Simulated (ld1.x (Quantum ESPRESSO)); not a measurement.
## revPBE TM dataset for V, scalar-relativistic all-electron reference.

- Element: V
- Generator: ld1.x (Quantum ESPRESSO) 7.5
- Type: norm-conserving Troullier–Martins (Kleinman–Bylander form)
- Functional: revPBE
- Relativity: scalar-relativistic
- Frozen core: [Ar]
- Valence charge: 5
- Reference configuration: 3d3 4s0 4p0 (charge +2)
- Partial waves: 4s (bound, empty): rc 1.95 bohr; 4p (bound, empty): rc 2.60 bohr; 3d (bound): rc 1.25 bohr
- Local potential: all-electron potential smoothed inside 2.10 bohr (lloc = -1)
- Core correction: a·sin(br)/r model core inside 1.20 bohr

All-electron outer shells of the reference configuration (revPBE, scalar-relativistic, ld1.x):

```csv
shell,level (eV),outermost node (bohr),outermost maximum (bohr)
3p,-60.54,0.35,0.84
3d,-21.21,–,0.90
4s,-17.69,1.16,2.50
4p,-12.95,1.27,2.94
```

**Question.** Estimate the cutoffs (Ry, on a coarse ladder) from which the occupation-weighted sum of valence levels, in a spherical-Bessel basis at the reference potential, stays within 10 and 1 mRy of its value at 400 Ry.

**Answer.** 120 Ry and 140 Ry.

**Question.** What does a ghost test show?

**Answer.** Ghost state, extra bound levels that the all-electron valence spectrum of the same l lacks: s at -11.6 eV. A true bound ghost makes a file unfit for plane-wave use. The logarithmic derivative shows an extra or strongly shifted pseudo pole above the reference energy (s near -0.87 Ry).

**Question.** Tests: 3d3 4s2 4p0; 3d3 4s1 4p0; 3d2 4s0 4p0; 3d3 4s1 4p1; 3d3 4s1.5 4p0; 3d2 4s2 4p0; 3d1 4s0 4p0. Which has the largest error in its energy relative to the reference configuration, and how large is it?

**Answer.** 3d1 4s0 4p0, with -2497 meV (all-electron minus pseudo) on +74.59 eV.

Timing: the calculation behind this needed 0.99 s of wall time on one thread (processor not recorded).
